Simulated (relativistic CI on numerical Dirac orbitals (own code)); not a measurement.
# Forbidden lines of No³¹⁺

Method of calculation: Dirac-Coulomb-Breit CI, orbitals from a KLI potential per configuration, a model potential for QED, unscaled Slater integrals (own radial code, finite nucleus).

Configurations in the expansion (outside the closed core [Kr] 4d10 4f14): 5s²5p⁶5d³, 5s²5p⁶5d²5f, 5s²5p⁵5d⁴, 5s²5p⁶5d²5g, 5s²5p⁶5d²6s, 5s5p⁶5d⁴, 5s²5p⁶5d²6p, 5s²5p⁶5d5f6s, 5s5p⁶5d³5f, 5s²5p⁶5d6s6p, 5s²5p⁶5d5f², 5s²5p⁶5f³, 5s²5p⁶5f²5g, 5s²5p⁶5f²6s, 5s²5p⁶5f²6p, 5s²5p⁶5d5g², 5s²5p⁶5f5g², 5s²5p⁶5g³, 5s²5p⁶5g²6s, 5s²5p⁶5g²6p, 5s²5p⁶5d6s², 5s²5p⁶5f6s², 5s²5p⁶5g6s², 5s²5p⁶6s²6p, 5p⁶5d⁵, 5p⁵5d⁶, 5s²5p⁶5d5f6p, 5s²5p⁶5f5g6p, 5s²5p⁶5f6s6p, 5s²5p⁶5f6p². Double excitations out of closed p, d and f shells are left out; levels of such configurations are missing from the list, as are those of other unlisted configurations, and high levels can miss mixing partners. These lack a partner that the ground configuration has and come out too high: 5s5p⁶5d³5f.

```csv
λ vac (nm),Lower,Upper,Type,A (s⁻¹),gf,Branching (%)
7.2629,5s²5p⁶5d³ ²H11/2 [13],5s²5p⁶5d²5f ²K°15/2 [151],M2,1.85e+04,2.34e-07,78.0
41.917,5s²5p⁶5d³ ⁴F7/2 [8],5s²5p⁶5d³ ²D5/2 [19],M1,3.55e+04,5.62e-06,15.2
45.569,5s²5p⁶5d³ ⁴P3/2 [10],5s²5p⁶5d³ ²D5/2 [19],M1,6.78e+04,1.27e-05,28.9
47.666,5s²5p⁶5d³ ⁴P5/2 [12],5s²5p⁶5d³ ²D5/2 [19],M1,6.04e+04,1.24e-05,25.8
49.264,5s²5p⁶5d³ ²G7/2 [5],5s²5p⁶5d³ ²D5/2 [14],M1,2.92e+04,6.37e-06,48.7
50.680,5s²5p⁶5d³ ⁴F5/2 [2],5s²5p⁶5d³ ⁴P3/2 [10],M1,4.90e+04,7.55e-06,26.5
50.829,5s²5p⁶5d³ ⁴P3/2 [10],5s²5p⁶5d³ ²P3/2 [18],M1,7.32e+04,1.13e-05,37.0
51.141,5s²5p⁶5d³ ²D5/2 [7],5s²5p⁶5d³ ²D3/2 [16],M1,6.00e+04,9.40e-06,65.4
51.321,5s²5p⁶5d³ ⁴P3/2 [3],5s²5p⁶5d³ ⁴P5/2 [12],M1,6.51e+04,1.54e-05,64.4
52.847,5s²5p⁶5d³ ⁴F7/2 [8],5s²5p⁶5d³ ²G9/2 [17],M1,1.06e+05,4.44e-05,56.1
53.287,5s²5p⁶5d³ ²H9/2 [6],5s²5p⁶5d³ ²H11/2 [13],M1,3.77e+04,1.92e-05,99.3
53.997,5s²5p⁶5d³ ⁴P3/2 [3],5s²5p⁶5d³ ⁴P3/2 [10],M1,1.12e+05,1.96e-05,60.5
55.615,5s²5p⁶5d³ ⁴P1/2 [4],5s²5p⁶5d³ ²P1/2 [11],M1,1.14e+05,1.06e-05,93.1
56.117,5s²5p⁶5d³ ⁴F5/2 [2],5s²5p⁶5d³ ⁴F7/2 [8],M1,1.31e+05,4.95e-05,81.2
56.613,5s²5p⁶5d³ ⁴F9/2 [9],5s²5p⁶5d³ ²G9/2 [17],M1,7.43e+04,3.57e-05,39.4
58.860,5s²5p⁶5d³ ⁴F3/2 [1],5s²5p⁶5d³ ⁴P3/2 [3],M1,7.06e+04,1.47e-05,99.8
60.325,5s²5p⁶5d³ ²G7/2 [5],5s²5p⁶5d³ ⁴F9/2 [9],M1,3.47e+04,1.89e-05,36.8
60.840,5s²5p⁶5d³ ²H9/2 [6],5s²5p⁶5d³ ⁴F9/2 [9],M1,5.92e+04,3.29e-05,62.9
63.382,5s²5p⁶5d³ ⁴F3/2 [1],5s²5p⁶5d³ ⁴F5/2 [2],M1,9.03e+04,3.26e-05,100.0
65.282,5s²5p⁶5d³ ²G7/2 [5],5s²5p⁶5d³ ⁴F7/2 [8],M1,3.00e+04,1.53e-05,18.6
```

Terms are leading LS components. Brackets give the number of a level in order of energy, since labels repeat. The list gives strong lines, with weight on those to low levels, among the lowest 200 of 2447 levels, so that lines to higher ones, which can be the strongest, are missing. Levels whose partners in the same complex of configurations lie outside the list can be far off, and so can their lines. Rates are taken at the computed energies, electric ones in the length gauge.

At this charge energies of transitions that change n are usually good to better than 1 %, and those within a shell (Δn = 0) to a few per cent. Terms inside the open d or f shell come out 10 to 20 % too wide with unscaled integrals.

LS names give the leading component of a level, which can be under half, so a name can repeat, a term be missing and a line seem to break the LS rules.

Run time: the run behind this took 2.7 s of wall time on one thread of Arm Neoverse V2. The host was shared with other jobs, which can slow a run.
